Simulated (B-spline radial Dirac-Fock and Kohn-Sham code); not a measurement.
## Elastic scattering of 20.9 keV electrons by neutral rutherfordium

These are calculated numbers from a radial atomic solver; the model is relativistic (Dirac) partial waves in the static field of the Dirac-Fock atom with Furness-McCarthy exchange, without polarisation or absorption potentials.

| θ (°) | dσ/dΩ (a₀²/sr) | Sherman function |
| --- | --- | --- |
| 5 | 16.1 | 0.000 |
| 10 | 2.06 | 0.001 |
| 15 | 0.624 | 0.006 |
| 20 | 0.257 | 0.010 |
| 25 | 0.132 | 0.004 |
| 30 | 0.0790 | -0.014 |
| 35 | 0.0514 | -0.038 |
| 40 | 0.0355 | -0.058 |
| 45 | 0.0256 | -0.061 |
| 50 | 0.0190 | -0.042 |
| 55 | 0.0145 | 0.002 |
| 60 | 0.0112 | 0.067 |
| 65 | 0.00869 | 0.145 |
| 70 | 0.00684 | 0.225 |
| 75 | 0.00543 | 0.293 |
| 80 | 0.00436 | 0.333 |
| 85 | 0.00357 | 0.326 |
| 90 | 0.00301 | 0.259 |
| 95 | 0.00264 | 0.129 |
| 100 | 0.00245 | -0.045 |
| 105 | 0.00239 | -0.226 |
| 110 | 0.00247 | -0.376 |
| 115 | 0.00264 | -0.475 |
| 120 | 0.00289 | -0.521 |
| 125 | 0.00321 | -0.525 |
| 130 | 0.00357 | -0.500 |
| 135 | 0.00395 | -0.459 |
| 140 | 0.00433 | -0.410 |
| 145 | 0.00471 | -0.356 |
| 150 | 0.00506 | -0.302 |
| 155 | 0.00538 | -0.249 |
| 160 | 0.00565 | -0.197 |
| 165 | 0.00587 | -0.146 |
| 170 | 0.00603 | -0.096 |
| 175 | 0.00613 | -0.048 |

The total elastic cross section is 2.65 a₀², the first transport cross section 0.0807 a₀² and the second, weighted with (3/2) sin²θ, 0.135 a₀². The mean deflection is ⟨1 − cos θ⟩ = 0.0304, and 0.82 % of the collisions scatter beyond 90°.

On this grid of angles the cross section has a minimum near 105°.
